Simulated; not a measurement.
BH6P (SMILES B.P) moved off its minimum; all values from the program, cores frozen in correlated methods.
(charge 0, multiplicity 1)
```xyz
8

B      0.52992     1.07294     0.69331
H      1.54100     0.79108     1.07315
H      0.37583     2.02439    -0.04456
H     -0.29232     0.98514     1.73737
P     -0.18588    -0.45225    -0.24366
H      0.50076    -0.70932    -1.49063
H     -1.44699    -0.38402    -0.76866
H     -0.04613    -1.73825     0.30849
```

### Question
Give the forces (eV/Å), the total energy and the dipole at CCSD(T)/cc-pV(T+d)Z.

### Answer

```json
[
 {"atom": "B1", "Fx": "-3.572", "Fy": "0.333", "Fz": "1.159"},
 {"atom": "H2", "Fx": "2.326", "Fy": "-0.586", "Fz": "0.441"},
 {"atom": "H3", "Fx": "0.003", "Fy": "-0.213", "Fz": "0.212"},
 {"atom": "H4", "Fx": "0.891", "Fy": "0.486", "Fz": "-1.373"},
 {"atom": "P5", "Fx": "2.016", "Fy": "-0.050", "Fz": "-1.219"},
 {"atom": "H6", "Fx": "-0.406", "Fy": "0.016", "Fz": "0.644"},
 {"atom": "H7", "Fx": "-0.885", "Fy": "-0.138", "Fz": "0.051"},
 {"atom": "H8", "Fx": "-0.375", "Fy": "0.151", "Fz": "0.085"}
]
```
Energy -369.2565 hartree, dipole 4.16 D.
